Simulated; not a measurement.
Results of a calculation; reference values are marked as such.
Problem. All-electron atom: neutral roentgenium in [Rn] 5f14 6d10 7s1 (a chosen configuration; the ground configuration is not known). Code: a radial shooting solver on a logarithmic mesh with Libxc functionals. Model: scalar-relativistic Kohn-Sham, XLYP, spin-polarised, spherical densities, point nucleus; open shells are filled with parallel spins first (spin-orbit coupling, left out, can overturn this in heavy ions). Some entries of the table are withheld. Estimate them.

orbital,occ.,eigenvalue (eV),<r^2> (bohr^2)
1s up,1,-188975.3,0.0001430
1s down,1,-188975.3,0.0001430
2s up,1,-38306.79,0.002086
2s down,1,-38306.79,0.002086
2p up,3,-28728.13,0.002181
2p down,3,-28728.12,0.002181
3s up,1,-10226.26,0.01361
3s down,1,-10226.25,0.01361
3p up,3,-7673.660,0.01640
3p down,3,-7673.652,0.01640
3d up,5,-6141.701,0.01400
3d down,5,-6141.694,0.01400
4s up,1,-2898.498,0.06091
4s down,1,-2898.488,0.06091
4p up,3,-2074.898,0.07747
4p down,3,-2074.886,0.07747
4d up,5,-1491.934,0.08358
4d down,5,-1491.921,0.08358
4f up,7,-946.4351,0.07579
4f down,7,-946.4227,0.07579
5s up,1,-739.4339,0.2360
5s down,1,-739.4189,0.2360
5p up,3,-467.0189,0.3189
5p down,3,-467.0009,0.3189
5d up,5,-255.9790,0.4114
5d down,5,-255.9529,0.4114
6s up,1,-127.3769,0.9974
6s down,1,-127.3424,0.9971
5f up,7,(1),0.6220
5f down,7,(2),0.6217
6p up,3,-55.9982,1.614
6p down,3,-55.9171,1.609
7s up,1,(3),7.492
7s down,0,(4),7.633
6d up,5,(5),4.173
6d down,5,(6),4.151

Solution. 
(1) 5f up eigenvalue (eV): -62.8542
(2) 5f down eigenvalue (eV): -62.8213
(3) 7s up eigenvalue (eV): -8.6735
(4) 7s down eigenvalue (eV): -8.1749
(5) 6d up eigenvalue (eV): -6.3923
(6) 6d down eigenvalue (eV): -6.0566

Timing: the calculation behind this needed 0.56 s of wall time on one thread (processor not recorded).
